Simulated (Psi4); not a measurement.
C5H12O3Si, singlet, geometry from GFN2-xTB, with bond 16-7 at 1.6 times its length; M06-2X/6-31G (Psi4).

Psi4 was given this input:
```
memory 2 GB

molecule {
0 1
  C     0.93594313   -1.84485367   -2.01669523
  C     0.09626050   -0.86844494   -1.71286364
  Si   -0.08350522   -0.04419636   -0.02717209
  O     0.15407825    1.57488304   -0.14005119
  C     1.28087709    2.23694123   -0.64514902
  O     0.97443769   -0.83110542    0.91741710
  C     1.04649082   -0.85690830    2.31882829
  O    -1.54721698   -0.17965294    0.66397100
  C    -2.74157828    0.44473218    0.28019921
  H     1.59536322   -2.25752200   -1.27272384
  H     0.99896936   -2.27106068   -3.00692734
  H    -0.54596327   -0.48585259   -2.49948420
  H     1.13101198    3.30697191   -0.49616412
  H     2.18643685    1.91878654   -0.12406645
  H     1.40339609    2.03042313   -1.71092494
  H    -0.51656092   -1.21454630    3.00652563
  H     1.39064541    0.10547308    2.70521963
  H     1.75778942   -1.63555122    2.59748826
  H    -2.57960647    1.50567773    0.08638528
  H    -3.45422581    0.32539253    1.09710094
  H    -3.14267810   -0.02535357   -0.62074603
}

set basis 6-31g
set scf_type cd

energy('m06-2x')
print_variables()
```

Predict the main parts of the log of this Psi4 run.


```
   => Loading Basis Set <=

    Name: 6-31G
    Role: ORBITAL
    Keyword: BASIS

         ---------------------------------------------------------
                                   SCF
               by Justin Turney, Rob Parrish, Andy Simmonett
                          and Daniel G. A. Smith
                              RKS Reference
         ---------------------------------------------------------

  ==> Geometry <==

    Molecular point group: c1
    Full point group: C1

    Geometry (in Angstrom), charge = 0, multiplicity = 1:

       Center              X                  Y                   Z               Mass
    ------------   -----------------  -----------------  -----------------  -----------------
         C            0.945338606142    -1.834298708079    -2.021730653822    12.000000000000
         C            0.105655976142    -0.857889978079    -1.717899063822    12.000000000000
         SI          -0.074109743858    -0.033641398079    -0.032207513822    27.976926534650
         O            0.163473726142     1.585438001921    -0.145086613822    15.994914619570
         C            1.290272566142     2.247496191921    -0.650184443822    12.000000000000
         O            0.983833166142    -0.820550458079     0.912381676178    15.994914619570
         C            1.055886296142    -0.846353338079     2.313792866178    12.000000000000
         O           -1.537821503858    -0.169097978079     0.658935576178    15.994914619570
         C           -2.732182803858     0.455287141921     0.275163786178    12.000000000000
         H            1.604758696142    -2.246967038079    -1.277759263822     1.007825032230
         H            1.008364836142    -2.260505718079    -3.011962763822     1.007825032230
         H           -0.536567793858    -0.475297628079    -2.504519623822     1.007825032230
         H            1.140407456142     3.317526871921    -0.501199543822     1.007825032230
         H            2.195832326142     1.929341501921    -0.129101873822     1.007825032230
         H            1.412791566142     2.040978091921    -1.715960363822     1.007825032230
         H           -0.507165443858    -1.203991338079     3.001490206178     1.007825032230
         H            1.400040886142     0.116028041921     2.700184206178     1.007825032230
         H            1.767184896142    -1.624996258079     2.592452836178     1.007825032230
         H           -2.570210993858     1.516232691921     0.081349856178     1.007825032230
         H           -3.444830333858     0.335947491921     1.092065516178     1.007825032230
         H           -3.133282623858    -0.014798608079    -0.625781453822     1.007825032230

  Running in c1 symmetry.

  Rotational constants: A =      0.04131  B =      0.03742  C =      0.03614 [cm^-1]
  Rotational constants: A =   1238.29688  B =   1121.68120  C =   1083.40546 [MHz]
  Nuclear repulsion =  590.058621493251167

  Charge       = 0
  Multiplicity = 1
  Electrons    = 80
  Nalpha       = 40
  Nbeta        = 40

  ==> Algorithm <==

  SCF Algorithm Type is CD.
  DIIS enabled.
  MOM disabled.
  Fractional occupation disabled.
  Guess Type is SAD.
  Energy threshold   = 1.00e-06
  Density threshold  = 1.00e-06
  Integral threshold = 1.00e-12

  ==> Primary Basis <==

  Basis Set: 6-31G
    Blend: 6-31G
    Number of shells: 71
    Number of basis functions: 109
    Number of Cartesian functions: 109
    Spherical Harmonics?: false
    Max angular momentum: 1

  ==> DFT Potential <==

   => LibXC <=

    Version 7.1.2
    S. Lehtola, C. Steigemann, M. J. T. Oliveira, and M. A. L. Marques,  SoftwareX 7, 1–5 (2018) (10.1016/j.softx.2017.11.002)

   => Composite Functional: M06-2X <=

    Hybrid M06-2X Meta-GGA XC Functional  (10.1007/s00214-007-0310-x)
    Y. Zhao and D. G. Truhlar,  Theor. Chem. Acc., 120, 215, 2008

    Deriv               =              1
    GGA                 =           TRUE
    Meta                =           TRUE

    Exchange Hybrid     =           TRUE
    MP2 Hybrid          =          FALSE

   => Exchange Functionals <=

    1.0000   XC_HYB_MGGA_X_M06_2X

   => Exact (HF) Exchange <=

    0.5400               HF

   => Correlation Functionals <=

    1.0000   XC_MGGA_C_M06_2X

   => LibXC Density Thresholds  <==

    XC_MGGA_C_M06_2X:  1.00E-12
    XC_HYB_MGGA_X_M06_2X:  1.00E-15

   => Molecular Quadrature <=

    Radial Scheme          =       TREUTLER
    Pruning Scheme         =           NONE
    Nuclear Scheme         =       TREUTLER

    Blocking Scheme        =         OCTREE
    BS radius alpha        =              1
    Pruning alpha          =              1
    Radial Points          =             75
    Spherical Points       =            302
    Total Points           =         445183
    Total Blocks           =           3258
    Max Points             =            256
    Max Functions          =            102
    Weights Tolerance      =       1.00E-15

  ==> Integral Setup <==

Traceback (most recent call last):
  File "psi4", line 375, in <module>
  File "<string>", line 42, in <module>
  File "site-packages/psi4/driver/driver.py", line 533, in energy
  File "site-packages/psi4/driver/procrouting/proc.py", line 2760, in run_scf
  File "site-packages/psi4/driver/procrouting/proc.py", line 2047, in scf_helper
  File "site-packages/psi4/driver/procrouting/scf_proc/scf_iterator.py", line 82, in scf_compute_energy
  File "site-packages/psi4/driver/procrouting/scf_proc/scf_iterator.py", line 200, in scf_initialize
  File "site-packages/psi4/driver/procrouting/scf_proc/scf_iterator.py", line 128, in initialize_jk

RuntimeError:
Fatal Error: Disk algorithm for CD JK not implemented.
The most recent 5 function calls were:

psi::PsiException::PsiException(std::__cxx11::basic_string<char, std::char_traits<char>, std::allocator<char> >, char const*, int)
psi::CDJK::initialize_JK_disk()
psi::DiskDFJK::preiterations()

Printing out the relevant lines from the Psithon --> Python processed input file:
      H    -3.14267810   -0.02535357   -0.62074603
    """)
    core.IO.set_default_namespace("")
    core.set_global_option("BASIS", "6-31g")
    core.set_global_option("SCF_TYPE", "cd")
--> energy('m06-2x')
    print_variables()

!----------------------------------------------------------------------------------!
!                                                                                  !
! Fatal Error: Disk algorithm for CD JK not implemented.                           !
! The most recent 5 function calls were:                                           !
! psi::PsiException::PsiException(std::__cxx11::basic_string<char,                 !
!     std::char_traits<char>, std::allocator<char> >, char const*, int)            !
! psi::CDJK::initialize_JK_disk()                                                  !
! psi::DiskDFJK::preiterations()                                                   !
!                                                                                  !
!----------------------------------------------------------------------------------!
```

The run stopped before the SCF iterations because it had too little memory. Psi4 keeps Cholesky vectors in memory alone; with the 2 GB given here, too little was left for them, so it turned to a disk algorithm that does not exist for CD. `scf_type cd` is itself a valid setting and works when given enough memory.
